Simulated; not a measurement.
Program: an electronic-structure code.

Input file:

```yaml
crystal:
  periodic: [false, false, false]
  atoms:
    - { symbol: Cl, position_ang: [1.565007, -0.635347, -1.370625] }
    - { symbol: C, position_ang: [-0.050081, -0.958482, 0.75226] }
    - { symbol: C, position_ang: [0.436855, -0.097976, -0.144763] }
    - { symbol: Se, position_ang: [-0.15488, 1.685427, 0.082118] }
    - { symbol: O, position_ang: [-0.48435, -1.701738, 1.552376] }
    - { symbol: H, position_ang: [-1.270451, 1.644216, -0.917466] }
basis:
  gaussian: { orbitals: def2-SVP }
hamiltonian:
  xc: pbe
  dispersion: d4
neb:
  order_check: false
  images: 5
  f_tol: 0.05
  max_iterations: 8
  initial_path: idpp
  final_atoms:
    - { symbol: Cl, position_ang: [1.86554781, -0.91066039, -0.5336372] }
    - { symbol: C, position_ang: [0.19453164, -0.89422764, 0.33900897] }
    - { symbol: C, position_ang: [-0.60378709, -0.33573259, -0.68292358] }
    - { symbol: Se, position_ang: [-1.06568789, 1.3661794, -0.86429534] }
    - { symbol: O, position_ang: [0.01389492, -1.38257292, 1.41748844] }
    - { symbol: H, position_ang: [-0.36239939, 2.09311414, 0.27825872] }
  spring: -5.0
```

Launched with:

```bash
$ dft run input.yaml --threads 2 --pin off --max-ram 3072MiB --backend cpu --events-out ev --progress --plain --runs-dir out
```

Problem. What happens when this is run?

Solution. The input was rejected before any iteration.

```
Error: invalid value for `neb.spring`: must be finite and > 0; got -5 eV/Å²
```

The PBE-D4/def2-SVP path search behind this (6 atoms in its input) lasted 0.03 s of wall time on 2 threads of Arm Neoverse V1. The host was shared, so the time is rough. The program was a development build.
